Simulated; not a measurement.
Values are calculated unless marked as measured or tabulated.
Isoelectronic series with 38 electrons, all held in the configuration [Kr] 5s2, which need not be the ground one along the series. Code: a radial shooting solver on a logarithmic mesh with Libxc functionals. Model: scalar-relativistic Kohn-Sham, BLYP, spin-polarised, spherical densities, finite nucleus; Fermi nuclear charge, rms radius of each element as measured or else 0.836 A^(1/3) + 0.57 fm. Total energies (hartree) and orbital eigenvalues (eV):

ion    E (hartree)         5s         4p         4s         3d
Sr     -3179.94401    -3.3759   -22.5447   -40.6337  -127.7757
Pd8+   -5025.87569  -100.2389  -197.2650  -234.5621  -489.9105
Xe16+  -7342.79350  -279.3707  -494.6710  -555.9364  -1059.149
Sm24+  -10151.8078  -536.8933  -909.2761  -1002.231  -1826.989
Yb32+  -13481.7915  -874.6967  -1442.014  -1578.648  -2792.302
Pt40+  -17370.8186  -1296.741  -2095.508  -2293.888  -3955.659
Rn48+  -21868.7215  -1808.841  -2873.419  -3160.284  -5318.413
Pu56+  -27042.8290  -2419.153  -3780.288  -4195.084  -6882.371
No64+  -32987.3310  -3139.199  -4821.523  -5422.864  -8649.605
Ds72+  -39831.2009  -3985.033  -6003.491  -6878.278  -10622.42
Og80+  -47770.6313  -4980.367  -7333.522  -8613.479  -12803.07

Timing: 11 timed runs behind this took 0.19 to 0.24 s of wall time each (median 0.21 s), on one thread (processor not recorded).
